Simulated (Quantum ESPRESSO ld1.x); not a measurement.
The run below uses ld1.x (Quantum ESPRESSO 7.5).

```
 &input
    zed=92.0,
    iswitch=1,
    rel=2,
    dft='REVPBE',
    config='[Rn] 5f3',
    rel_dist='average',
    verbosity='high',
    lsmall=.true.,
    prefix='ld1',
    max_out_wfc=37,
    file_charge='ld1.rho',
 /
```

Command: `OMP_NUM_THREADS=1 ld1.x < ld1.in > ld1.out`

It prints (banner and zero overlaps left out):

```
     Program LD1 v.7.5 starts

     --------------------------- All-electron run ----------------------------

     dirac relativistic calculation

     atomic number is 92.00
     dft =REVPBE   lsd =0 sic =0 latt =0  beta=0.20 tr2=1.0E-14
     Exchange-correlation= REVPBE
                           (   1   4   4   4   0   0   0)
     mesh =2141 r(mesh) =  99.30654 a.u. xmin = -8.00 dx = 0.00800
     1 Ry =  13.60569312 eV, c = 137.03599908

     n l j   nl                  e(Ry)          e(Ha)          e(eV)
     Spin orbit split results
     1 0 0.5 1S 1( 2.00)   -8515.586739492   -4257.793369746-115860.4599398
     2 0 0.5 2S 1( 2.00)   -1591.634728754    -795.817364377 -21655.2936833
     2 1 0.5 2P 1( 2.00)   -1534.290106295    -767.145053148 -20875.0803479
     2 1 1.5 2P 1( 4.00)   -1252.813676776    -626.406838388 -17045.3984265
     3 0 0.5 3S 1( 2.00)    -402.979837163    -201.489918582  -5482.8199992
     3 1 0.5 3P 1( 2.00)    -377.031698697    -188.515849348  -5129.7775901
     3 1 1.5 3P 1( 4.00)    -312.171439129    -156.085719565  -4247.3088026
     4 0 0.5 4S 1( 2.00)    -103.908185263     -51.954092631  -1413.7428816
     4 1 0.5 4P 1( 2.00)     -92.237833944     -46.118916972  -1254.9596630
     4 1 1.5 4P 1( 4.00)     -75.330628608     -37.665314304  -1024.9254156
     3 2 1.5 3D 1( 4.00)    -271.307504537    -135.653752268  -3691.3266487
     3 2 2.5 3D 1( 6.00)    -258.157291192    -129.078645596  -3512.4088814
     5 0 0.5 5S 1( 2.00)     -24.348365404     -12.174182702   -331.2763877
     5 1 0.5 5P 1( 2.00)     -19.829807370      -9.914903685   -269.7982738
     5 1 1.5 5P 1( 4.00)     -15.837657016      -7.918828508   -215.4823011
     4 2 1.5 4D 1( 4.00)     -56.810514837     -28.405257419   -772.9464310
     4 2 2.5 4D 1( 6.00)     -53.703048202     -26.851524101   -730.6671936
     6 0 0.5 6S 1( 2.00)      -5.151607060      -2.575803530    -70.0911847
     5 2 1.5 5D 1( 4.00)      -9.244745191      -4.622372595   -125.7811661
     5 2 2.5 5D 1( 6.00)      -8.653198546      -4.326599273   -117.7327639
     4 3 2.5 4F 1( 6.00)     -29.371015986     -14.685507993   -399.6130302
     4 3 3.5 4F 1( 8.00)     -28.561590009     -14.280795005   -388.6002288
     6 1 0.5 6P 1( 2.00)      -3.839835300      -1.919917650    -52.2436207
     6 1 1.5 6P 1( 4.00)      -3.167204583      -1.583602291    -43.0920136
     5 3 2.5 5F 1( 1.29)      -1.907929247      -0.953964624    -25.9586998
     5 3 3.5 5F 1( 1.71)      -1.843612335      -0.921806167    -25.0836237
     Averaged results
     1 0     1S 1( 2.00)   -8515.586739492   -4257.793369746-115860.4599398
     2 0     2S 1( 2.00)   -1591.634728754    -795.817364377 -21655.2936833
     2 1     2P 1( 6.00)   -1346.639153283    -673.319576641 -18321.9590670
     3 0     3S 1( 2.00)    -402.979837163    -201.489918582  -5482.8199992
     3 1     3P 1( 6.00)    -333.791525652    -166.895762826  -4541.4650651
     4 0     4S 1( 2.00)    -103.908185263     -51.954092631  -1413.7428816
     4 1     4P 1( 6.00)     -80.966363720     -40.483181860  -1101.6034981
     3 2     3D 1(10.00)    -263.417376530    -131.708688265  -3583.9759883
     5 0     5S 1( 2.00)     -24.348365404     -12.174182702   -331.2763877
     5 1     5P 1( 6.00)     -17.168373801      -8.584186900   -233.5876254
     4 2     4D 1(10.00)     -54.946034856     -27.473017428   -747.5788886
     6 0     6S 1( 2.00)      -5.151607060      -2.575803530    -70.0911847
     5 2     5D 1(10.00)      -8.889817204      -4.444908602   -120.9521248
     4 3     4F 1(14.00)     -28.908486857     -14.454243428   -393.3200008
     6 1     6P 1( 6.00)      -3.391414822      -1.695707411    -46.1425493
     5 3     5F 1( 3.00)      -1.871176726      -0.935588363    -25.4586563

     final scf error:  4.1E-15 reached in  26 iterations

     Etot =  -56164.110380 Ry,  -28082.055190 Ha, -764151.650360 eV

     Ekin =   68935.139998 Ry,   34467.569999 Ha,  937910.360208 eV
     Encl = -144938.876223 Ry,  -72469.438112 Ha,-1971993.871485 eV
     Eh   =   20796.882114 Ry,   10398.441057 Ha,  282955.995960 eV
     Exc  =    -957.256270 Ry,    -478.628135 Ha,  -13024.135043 eV

     normalization and overlap integrals

     s(1S/1S) =  1.000000  <r> =   0.0136  <r2> =    0.0003  r(max) =   0.0081
     LC norm =  0.87229988 + SC norm =  0.12770012 =  1.00000000
     s(2S/2S) =  1.000000  <r> =   0.0565  <r2> =    0.0039  r(max) =   0.0485
     LC norm =  0.96991976 + SC norm =  0.03008024 =  1.00000000
     s(2P/2P) =  1.000000  <r> =   0.0458  <r2> =    0.0027  r(max) =   0.0352
     LC norm =  0.96981797 + SC norm =  0.03018203 =  1.00000000
     s(2P/2P) =  1.000000  <r> =   0.0560  <r2> =    0.0038  r(max) =   0.0437
     LC norm =  0.97449309 + SC norm =  0.02550691 =  1.00000000
     s(3S/3S) =  1.000000  <r> =   0.1471  <r2> =    0.0249  r(max) =   0.1373
     LC norm =  0.98967821 + SC norm =  0.01032179 =  1.00000000
     s(3P/3P) =  1.000000  <r> =   0.1382  <r2> =    0.0224  r(max) =   0.1267
     LC norm =  0.98973263 + SC norm =  0.01026737 =  1.00000000
     s(3P/3P) =  1.000000  <r> =   0.1566  <r2> =    0.0285  r(max) =   0.1440
     LC norm =  0.99110640 + SC norm =  0.00889360 =  1.00000000
     s(4S/4S) =  1.000000  <r> =   0.3199  <r2> =    0.1156  r(max) =   0.3055
     LC norm =  0.99625830 + SC norm =  0.00374170 =  1.00000000
     s(4P/4P) =  1.000000  <r> =   0.3183  <r2> =    0.1155  r(max) =   0.3007
     LC norm =  0.99636272 + SC norm =  0.00363728 =  1.00000000
     s(4P/4P) =  1.000000  <r> =   0.3548  <r2> =    0.1430  r(max) =   0.3363
     LC norm =  0.99689064 + SC norm =  0.00310936 =  1.00000000
     s(3D/3D) =  1.000000  <r> =   0.1351  <r2> =    0.0214  r(max) =   0.1115
     LC norm =  0.99121447 + SC norm =  0.00878553 =  1.00000000
     s(3D/3D) =  1.000000  <r> =   0.1405  <r2> =    0.0230  r(max) =   0.1160
     LC norm =  0.99155804 + SC norm =  0.00844196 =  1.00000000
     s(5S/5S) =  1.000000  <r> =   0.6677  <r2> =    0.4985  r(max) =   0.6327
     LC norm =  0.99880110 + SC norm =  0.00119890 =  1.00000000
     s(5P/5P) =  1.000000  <r> =   0.6951  <r2> =    0.5425  r(max) =   0.6533
     LC norm =  0.99889654 + SC norm =  0.00110346 =  1.00000000
     s(5P/5P) =  1.000000  <r> =   0.7741  <r2> =    0.6725  r(max) =   0.7249
     LC norm =  0.99907700 + SC norm =  0.00092300 =  1.00000000
     s(4D/4D) =  1.000000  <r> =   0.3516  <r2> =    0.1425  r(max) =   0.3231
     LC norm =  0.99710090 + SC norm =  0.00289910 =  1.00000000
     s(4D/4D) =  1.000000  <r> =   0.3626  <r2> =    0.1513  r(max) =   0.3336
     LC norm =  0.99722890 + SC norm =  0.00277110 =  1.00000000
     s(6S/6S) =  1.000000  <r> =   1.4685  <r2> =    2.4045  r(max) =   1.3528
     LC norm =  0.99970699 + SC norm =  0.00029301 =  1.00000000
     s(5D/5D) =  1.000000  <r> =   0.8683  <r2> =    0.8564  r(max) =   0.7852
     LC norm =  0.99926911 + SC norm =  0.00073089 =  1.00000000
     s(5D/5D) =  1.000000  <r> =   0.8964  <r2> =    0.9128  r(max) =   0.8043
     LC norm =  0.99930863 + SC norm =  0.00069137 =  1.00000000
     s(4F/4F) =  1.000000  <r> =   0.3521  <r2> =    0.1453  r(max) =   0.2843
     LC norm =  0.99757140 + SC norm =  0.00242860 =  1.00000000
     s(4F/4F) =  1.000000  <r> =   0.3575  <r2> =    0.1496  r(max) =   0.2889
     LC norm =  0.99762384 + SC norm =  0.00237616 =  1.00000000
     s(6P/6P) =  1.000000  <r> =   1.6318  <r2> =    2.9819  r(max) =   1.4773
     LC norm =  0.99976408 + SC norm =  0.00023592 =  1.00000000
     s(6P/6P) =  1.000000  <r> =   1.8441  <r2> =    3.8059  r(max) =   1.6656
     LC norm =  0.99981443 + SC norm =  0.00018557 =  1.00000000
     s(5F/5F) =  1.000000  <r> =   1.3990  <r2> =    2.3725  r(max) =   1.0473
     LC norm =  0.99969223 + SC norm =  0.00030777 =  1.00000000
     s(5F/5F) =  1.000000  <r> =   1.4332  <r2> =    2.4934  r(max) =   1.0727
     LC norm =  0.99970537 + SC norm =  0.00029463 =  1.00000000

     LC charge = 88.25243239 + SC charge =  0.74756761 = 89.00000000

     ------------------------ End of All-electron run ------------------------
```

Run on one thread of a shared host, so times are rough (Intel(R) Xeon(R) Processor @ 2.60GHz): 0.77 s of CPU time, 2 s wall, 26 iterations on 2141 mesh points.
